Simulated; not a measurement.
Neutral darmstadtium, 110 electrons, occupied as [Rn] 5f13.5 6d9 7s1.5 (fractional occupations, a model configuration).

All-electron calculation, scalar-relativistic Kohn-Sham, PBEsol, spin-polarised, spherical densities, point nucleus; open shells are filled with parallel spins first (spin-orbit coupling, left out, can overturn this in heavy ions). Program: a radial shooting solver on a logarithmic mesh with Libxc functionals.

Energy parts (hartree):
part                        energy
total                  -44790.6681
kinetic                 59319.7514
electron-nucleus      -119473.0488
Hartree                 16013.4813
exchange-correlation     -650.8520

Orbitals (lengths in bohr, moments of r in powers of bohr; <r^-3> diverges for s and p1/2):
orbital  occ.  eigenvalue (hartree)       <r^4>  <r^-3>
1s up       1             -6768.466   6.835e-08       -
1s down     1             -6768.465   6.835e-08       -
2s up       1             -1365.912   8.438e-06       -
2s down     1             -1365.911   8.438e-06       -
2p up       3             -1032.012  0.00001010  106700
2p down     3             -1032.011  0.00001010  106700
3s up       1             -363.8989   0.0003009       -
3s down     1             -363.8938   0.0003009       -
3p up       3             -274.7784   0.0004425   27860
3p down     3             -274.7727   0.0004424   27860
3d up       5             -220.0922   0.0003553    2503
3d down     5             -220.0871   0.0003553    2503
4s up       1             -102.7414    0.005654       -
4s down     1             -102.7371    0.005654       -
4p up       3             -73.96315    0.009148    8019
4p down     3             -73.95939    0.009147    8019
4d up       5             -53.14899     0.01114   677.7
4d down     5             -53.14471     0.01113   677.7
4f up       7             -33.52183     0.01027   158.9
4f down     7             -33.51612     0.01027   158.9
5s up       1             -26.10219     0.08309       -
5s down     1             -26.08781     0.08306       -
5p up       3             -16.59322      0.1523    2260
5p down     3             -16.57640      0.1523    2261
5d up       5              -9.08077      0.2654   167.4
5d down     5              -9.06295      0.2653   167.5
6s up       1              -4.50226       1.523       -
6s down     1              -4.48274       1.519       -
5f up       7              -2.18811      0.7258   27.58
5f down   6.5              -2.16915      0.7236   27.60
6p up       3              -2.01710       4.099   430.7
6p down     3              -1.99384       4.078   432.2
7s up       1              -0.32284       89.78       -
7s down   0.5              -0.29687       96.22       -
6d up       5              -0.25310       32.99   16.03
6d down     4              -0.22549       34.81   16.02

The highest occupied level is 6d down at -6.136 eV. Summed over all electrons, <r^2> = 79.63 bohr^2, which gives a Langevin (diamagnetic) susceptibility term of -63.1 x 10^-6 cm^3/mol.

Run time: the calculation behind this took 0.55 s of wall time on one thread (processor not recorded).
